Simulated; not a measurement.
A set of 12 reactions (ligand exchange), with CCSD(T)/CBS values in kJ/mol:

| reaction | ΔE |
| --- | --- |
| `CC(=O)O[SiH2]Cl` + `O[SiH2]O` → `O[SiH2]O[SiH2]Cl` + `CC(=O)O` | -32.1 |
| `B[SiH2][SiH2][SiH2]Cl` + HCl → `B[SiH2]Cl` + `[SiH3][SiH2]Cl` | -58.4 |
| `B/C=C/CC` + `CC(N)O` → `BNC(C)O` + `C=CCC` | -121.5 |
| `C=C=C[SiH2][SiH3]` + HBr → `[SiH3][SiH2]Br` + `C=C=C` | -81.1 |
| `O[Si](O)(O)F` + `[OH][Al]([F])[Cl]` → `O[Si](O)(O)[O][Al]([F])[Cl]` + H–F | 15.2 |
| `C[CH](C)[AlH][NH2]` + `CNC` → `C[N](C)[AlH][NH2]` + `CCC` | -108.4 |
| `C=C=[C]([AlH2])[SiH3]` + `N=C=CO` → `N=C=C[O][AlH2]` + `C=C=C[SiH3]` | -102.2 |
| `O[SiH2]C(O)O` + `O[SiH2][SiH3]` → `O[SiH2]O[SiH2][SiH3]` + `OCO` | -153.2 |
| `C[SiH2]N[SiH3]` + `[NH2][Sn][OH]` → `[NH2][Sn][O][SiH3]` + `C[SiH2]N` | -53.9 |
| `F[SiH2][CH](F)[SnH3]` + `N[SiH3]` → `F[SiH2]N[SiH3]` + `F[CH2][SnH3]` | -88.9 |
| `CSB(F)Cl` + `C[SeH]` → `C[Se]B(F)Cl` + CH₃SH | 4.8 |
| `F[C]1=C([SiH3])[CH2][AlH]1` + `BN` → `BN[SiH3]` + `F[C]1=C[CH2][AlH]1` | -28.3 |

Gas-phase electronic energies from the program, PBE0-D4/def2-TZVP geometries. CCSD(T)/CBS adds triple-zeta CCSD(T) − MP2 to the extrapolated MP2 energy (def2 sets, frozen cores). This one scheme is used for every species. Functionals use def2-TZVPP. B3LYP here is the variant with VWN-RPA as its local correlation; programs differ in this. def2 core potentials past Kr. For Br, Se, Sn outer-core shells are correlated without core-valence functions, which leaves a few kJ/mol of doubt a bond. Scalar relativity is left out up to krypton. Each species was taken in one conformer, which may not be the lowest. Close contacts that the SMILES don't draw, and that count in the energies: Cl···B 2.10 Å in `B[SiH2][SiH2][SiH2]Cl`.

Q: Give the mean, mean absolute and largest difference (level minus CCSD(T)/CBS, kJ/mol) for: B3LYP-D4, ωB97M-V, B2PLYP, PBE, r2SCAN, PBE0, B3LYP, HF/def2-TZVPP, SCS-MP2/def2-TZVPP, CCSD/def2-TZVPP, CCSD(T)/def2-TZVPP, MP2/def2-QZVPP, HF/CBS(def2), MP2/CBS(def2). (Best estimate.)

A: the program gave:
```tsv
level	mean	mean absolute	largest
B3LYP-D4	0.1	2.4	-5.3
ωB97M-V	1.6	1.9	5.3
B2PLYP	-1.4	3.7	-15.0
PBE	8.7	8.7	22.5
r2SCAN	3.1	3.4	9.7
PBE0	4.9	4.9	11.5
B3LYP	-1.3	4.9	-22.4
HF/def2-TZVPP	-13.7	17.3	-84.2
SCS-MP2/def2-TZVPP	-2.5	3.7	-15.4
CCSD/def2-TZVPP	-2.0	3.1	-11.4
CCSD(T)/def2-TZVPP	0.5	1.4	5.8
MP2/def2-QZVPP	-0.4	1.5	-3.6
HF/CBS(def2)	-14.5	18.1	-85.8
MP2/CBS(def2)	-0.3	1.4	3.5
```

The largest T1 diagnostic in the set is 0.017, for `[NH2][Sn][OH]` (customary mark 0.02).

CCSD(T)/CBS is a level of theory with its own doubt, and the functionals carry their triple-zeta basis error, so these figures describe this set and don't rank the functionals.

Wall times of runs on species here (2 to 15 atoms): PBE0-D4/def2-TZVPP single point (48 runs), 0.15 to 15 s each on 2 to 4 threads, plus one NVIDIA H100 GPU for one of the runs; wB97M-V/def2-TZVPP single point (48 runs), 0.55 to 38 s each on 2 to 4 threads, plus one NVIDIA H100 GPU for one of the runs; MP2/def2-QZVPP single point (38 runs), 2.8 to 35 s each on 2 to 4 threads, plus one NVIDIA H100 GPU for 3 of the runs; PBE0-D4/def2-TZVP vibrational analysis (39 runs), 1.2 s to 4.8 min each on 2 to 4 threads, plus one NVIDIA H100 GPU for 3 of the runs. They ran on various AMD EPYC, Arm Neoverse and Intel Xeon processors (where recorded). Some hosts and some GPUs were shared, and the program was a development build.
